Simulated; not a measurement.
All-electron atom: Ds in [Rn] 5f14 6d9 7d1 (a chosen configuration; the ground configuration is not known). All-electron calculation, Dirac Kohn-Sham, RPBE, spin-unpolarised, spherical densities, point nucleus; open shells fill j = l - 1/2 first. Program: a radial shooting solver on a logarithmic mesh with Libxc functionals.

Unscreened Slater integrals over Kohn-Sham orbitals (eV). Large and small components are both included. Empty in this configuration: 7d5/2.

\begin{tabular}{lr}
integral & value \\ \hline
F0(7d3/2,7d3/2) & 2.3802 \\
F2(7d3/2,7d3/2) & 1.2828 \\
F0(7d3/2,6d5/2) & 3.0572 \\
F2(7d3/2,6d5/2) & 0.28287 \\
G2(7d3/2,6d5/2) & 0.047150 \\
G4(7d3/2,6d5/2) & 0.037491 \\
F0(7d3/2,6d3/2) & 3.0620 \\
F2(7d3/2,6d3/2) & 0.25043 \\
G0(7d3/2,6d3/2) & 0.037206 \\
G2(7d3/2,6d3/2) & 0.043806 \\
F0(7d3/2,6p3/2) & 3.0780 \\
F2(7d3/2,6p3/2) & 0.16074 \\
G1(7d3/2,6p3/2) & 0.063379 \\
G3(7d3/2,6p3/2) & 0.042644 \\
F0(7d3/2,7d5/2) & 2.3477 \\
F2(7d3/2,7d5/2) & 1.2713 \\
G2(7d3/2,7d5/2) & 1.2700 \\
G4(7d3/2,7d5/2) & 0.84094 \\
F0(6d5/2,6d5/2) & 12.714 \\
F2(6d5/2,6d5/2) & 6.6376 \\
F4(6d5/2,6d5/2) & 4.3926 \\
F0(6d5/2,6d3/2) & 13.210 \\
F2(6d5/2,6d3/2) & 6.8890 \\
G2(6d5/2,6d3/2) & 6.8515 \\
G4(6d5/2,6d3/2) & 4.5466 \\
F0(6d5/2,6p3/2) & 14.849 \\
F2(6d5/2,6p3/2) & 7.1490 \\
G1(6d5/2,6p3/2) & 8.0898 \\
G3(6d5/2,6p3/2) & 5.0543 \\
F0(6d5/2,7d5/2) & 2.9658 \\
F2(6d5/2,7d5/2) & 0.26239 \\
F4(6d5/2,7d5/2) & 0.077343 \\
G0(6d5/2,7d5/2) & 0.043982 \\
G2(6d5/2,7d5/2) & 0.050946 \\
G4(6d5/2,7d5/2) & 0.039741 \\
F0(6d3/2,6d3/2) & 13.773 \\
F2(6d3/2,6d3/2) & 7.2361 \\
F0(6d3/2,6p3/2) & 15.690 \\
F2(6d3/2,6p3/2) & 7.8751 \\
G1(6d3/2,6p3/2) & 9.3933 \\
G3(6d3/2,6p3/2) & 5.8614 \\
F0(6d3/2,7d5/2) & 2.9709 \\
F2(6d3/2,7d5/2) & 0.23422 \\
G2(6d3/2,7d5/2) & 0.050974 \\
G4(6d3/2,7d5/2) & 0.038885 \\
F0(6p3/2,6p3/2) & 18.844 \\
F2(6p3/2,6p3/2) & 10.309 \\
F0(6p3/2,7d5/2) & 2.9882 \\
F2(6p3/2,7d5/2) & 0.15597 \\
G1(6p3/2,7d5/2) & 0.074066 \\
G3(6p3/2,7d5/2) & 0.048803 \\
F0(7d5/2,7d5/2) & 2.3173 \\
F2(7d5/2,7d5/2) & 1.2628 \\
F4(7d5/2,7d5/2) & 0.83821 \\
\end{tabular}

The run behind this took 0.3 s of wall time on one thread (processor not recorded).
